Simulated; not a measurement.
Reactions of C₃H₄FNO (`C=C(F)C(=N)O`).

Program: an electronic-structure code. Geometries: PBE0-D4/def2-TZVP. ΔE: electronic, gas phase. CCSD(T)/CBS is the MP2 limit (def2-TZVPP, def2-QZVPP) plus CCSD(T) − MP2 in def2-TZVPP, frozen cores. This one scheme is used for every species, atoms too. Double bonds are as drawn, so ΔE can hold a change between cis and trans. Functionals use def2-TZVPP. B3LYP here is the variant with VWN-RPA as its local correlation; programs differ in this. No spin–orbit coupling; open shells (•) take unrestricted orbitals. Spin–orbit coupling would lower the free atoms: a little for C, F, O. One conformer a species, not always the lowest.

```csv
reaction,B3LYP-D4 (eV),ωB97M-V (eV)
`C=C(F)C(=N)O` + NH₃ → `N=C(N)O` + `C=CF`,-0.06,-0.05
`C=C(F)C(=N)O` + CH₃NH₂ → `C=C(F)NC` + `N=CO`,-0.10,-0.09
`C=C(F)C(=N)O` + `C[SiH2]O` → `C=C(F)O[SiH2]C` + `N=CO`,0.08,0.10
`C=C(F)C(=N)O` → `C=N/C(O)=C/F`,0.83,0.90
`C=C(F)C(=N)O` → `N#CCOCF`,0.28,0.23
`C=C(F)C(=N)O` → 3 C• + F• + 4 H• + N• + O•,43.94,44.05
`C=C(F)C(=N)O` → `N/C=C1\OC1F`,1.44,1.42
`C=C(F)C(=N)O` + H₂ → `N=CO` + `C=CF`,-0.43,-0.43
`C=C(F)C(=N)O` → `N#CC(F)CO`,0.15,0.06
`C=C(F)C(=N)O` → `N=C(O)C=CF`,-0.09,-0.07
```

(1) Give the CCSD(T)/CBS values in the same order. (An estimate is asked.)

Largest T1 diagnostic: 0.014, for `C=N/C(O)=C/F`.

Answers

(1) The program gave: 0.01, -0.03, 0.19, 0.87, 0.17, 43.74, 1.46, -0.44, -0.03, -0.09 eV.

Wall times of runs on species here: CCSD(T)/def2-TZVPP single point (15 runs), 0.1 s to 3.3 min each. They ran on 2 to 4 threads of various AMD EPYC, Arm Neoverse and Intel Xeon processors (where recorded), plus one NVIDIA H100 GPU for one of the runs. Some shared hosts and GPUs; development build.
